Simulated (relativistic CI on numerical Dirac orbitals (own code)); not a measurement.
Radial parameters of No5+

These numbers are calculated, not measured: Dirac-Coulomb-Breit CI, KLI orbitals optimised for each configuration, model QED (radiative potential, 1s self-energy scaled to tabulated hydrogen-like ionisation energies), valence Slater integrals scaled by 0.85, P86 correlation energy added to each configuration (own radial code, finite nucleus).

Slater integrals F^k, G^k are unscaled and averaged over j, outside the closed core [Xe] 4f14 5d10; ζ comes from projecting the Hamiltonian with its Breit term on Σ l·s of the shell.

- 5f¹¹6s²6p⁶: F^2(5f,5f) = 105390, F^4(5f,5f) = 69486, F^6(5f,5f) = 51280, ζ(5f) = 5717.5 cm⁻¹; <r>(5f) = 0.9514, <r^2>(5f) = 1.068 (bohr units).
- 5f¹³6s²6p⁴: ζ(5f) = 5183.6, F^2(6p,6p) = 74881, F^2(5f,6p) = 68692, G^2(5f,6p) = 42159, G^4(5f,6p) = 31774, ζ(6p) = 106430 cm⁻¹; <r>(5f) = 0.977, <r^2>(5f) = 1.132, <r>(6p) = 1.431, <r^2>(6p) = 2.299 (bohr units).
- 5f¹²6s²6p⁵: F^2(5f,5f) = 103830, F^4(5f,5f) = 68338, F^6(5f,5f) = 50387, ζ(5f) = 5448.3, F^2(5f,6p) = 69113, G^2(5f,6p) = 41826, G^4(5f,6p) = 31649, ζ(6p) = 108760 cm⁻¹; <r>(5f) = 0.9641, <r^2>(5f) = 1.1, <r>(6p) = 1.421, <r^2>(6p) = 2.266 (bohr units).

Averages of the first 10 configurations, taken without configuration mixing, which lowers the lowest level and can move excited configurations by several eV; other configurations of the list can lie among them:

```
Configuration  Parity  States  Average energy above the lowest level (eV)
   5f¹¹6s²6p⁶     odd     364                                         5.7
   5f¹³6s²6p⁴     odd     210                                        42.3
   5f¹²6s²6p⁵     odd     546                                        23.3
 5f¹⁰6s²6p⁶6d    even   10010                                        29.9
 5f¹⁰6s²6p⁶7s    even    2002                                        34.8
 5f¹⁰6s²6p⁶7p     odd    6006                                        45.5
 5f¹⁰6s²6p⁶8s    even    2002                                        57.6
 5f¹⁰6s²6p⁶8p     odd    6006                                        62.2
      5f¹³6p⁶     odd      14                                       129.4
    5f¹³6s6p⁵    even     168                                        84.1
```

A run of the calculation behind this took 3 s of wall time on one thread (processor not recorded).
